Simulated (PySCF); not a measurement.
Screening by computed properties: pick the candidate that meets the target.

Species are written as SMILES; each is one conformer at its optimised geometry, gas phase, non-relativistic unless stated; the electronic structure was computed with PySCF and density fitting.

Dipoles, sizes and rotational constants follow the conformer. The torsions of the flexible species, by atom-mapped SMILES:
- `[CH2:1]=[CH:2]/[CH:3]=[CH:4]/[C@@H:5]([CH3:6])[CH2:7][OH:8]`: C1–C2–C3–C4 178°, C3–C4–C5–C6 129°, C4–C5–C7–O8 64°, H–O8–C7–C5 -53°
- `[CH3:1][P:2]([CH3:3])(=[O:4])[OH:5]`: H–O5–P2–C1 -126°

The conformers of `CCC1=CCCCO1`, `C1C[C@@H](C2CC2)CO1` and `CC[P@@+]1(C)CC=C([SiH3])C1` aren't listed.

(1) Wanted: HOMO–LUMO gap between 8 eV and 8.7 eV (PBE0/pcSseg-1) and HOMO energy below -7 eV (PBE0/pcSseg-1), at GFN2-xTB geometries. Which candidate meets both?
A. `O1C(=CCCC1)CC`
B. `C(C)[P@+]1(C)CC([SiH3])=CC1`
C. `CP(C)(=O)O`
D. `C=C/C=C/[C@@H](C)CO`
E. `C1C[C@@H](C2CC2)CO1`

Answers

(1) E. Computed values:
```
                    species  HOMO–LUMO gap  HOMO energy
        C=C/C=C/[C@@H](C)CO        5.89 eV     -6.77 eV
              O1C(=CCCC1)CC        7.14 eV     -6.16 eV
C(C)[P@+]1(C)CC([SiH3])=CC1        7.52 eV    -11.45 eV
        C1C[C@@H](C2CC2)CO1        8.54 eV     -7.11 eV
                 CP(C)(=O)O        8.88 eV     -7.84 eV
```

Time and hardware: 5 timed runs behind this (PBE0/pcSseg-1 NMR shielding; inputs of 12 to 25 atoms) took 19 to 84 s of wall time each (median 53 s), on one thread of Arm Neoverse V2 or Intel Xeon at 2.7 GHz (where recorded). Some hosts were shared, so the times are rough.
